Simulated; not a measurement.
The numbers below are computed, except where a source is named.
Po II, configuration [Xe] 4f13.5 5d10 6s1 6p4.5 (fractional occupations, a model configuration). Level of theory: Dirac Kohn-Sham, PBE, spin-unpolarised, spherical densities, finite nucleus; open shells fill j = l - 1/2 first; Fermi nuclear charge, rms radius 5.5628 fm (a radial shooting solver on a logarithmic mesh with Libxc functionals).

Unscreened Slater integrals over Kohn-Sham orbitals (eV). Large and small components are both included.

F0(6p3/2,6p3/2): 9.3939
F2(6p3/2,6p3/2): 5.0969
F0(6p3/2,6p1/2): 9.9108
G2(6p3/2,6p1/2): 5.1906
F0(6p3/2,6s1/2): 10.530
G1(6p3/2,6s1/2): 6.1815
F0(6p3/2,5d5/2): 11.629
F2(6p3/2,5d5/2): 3.5519
G1(6p3/2,5d5/2): 1.1953
G3(6p3/2,5d5/2): 1.0630
F0(6p1/2,6p1/2): 10.558
F0(6p1/2,6s1/2): 11.361
G1(6p1/2,6s1/2): 7.6000
F0(6p1/2,5d5/2): 12.879
G3(6p1/2,5d5/2): 1.6215
F0(6s1/2,6s1/2): 12.437
F0(6s1/2,5d5/2): 14.710
G2(6s1/2,5d5/2): 2.9620
F0(5d5/2,5d5/2): 21.092
F2(5d5/2,5d5/2): 11.097
F4(5d5/2,5d5/2): 7.4598

Time and hardware: the calculation behind this took 0.18 s of wall time on one thread (processor not recorded).
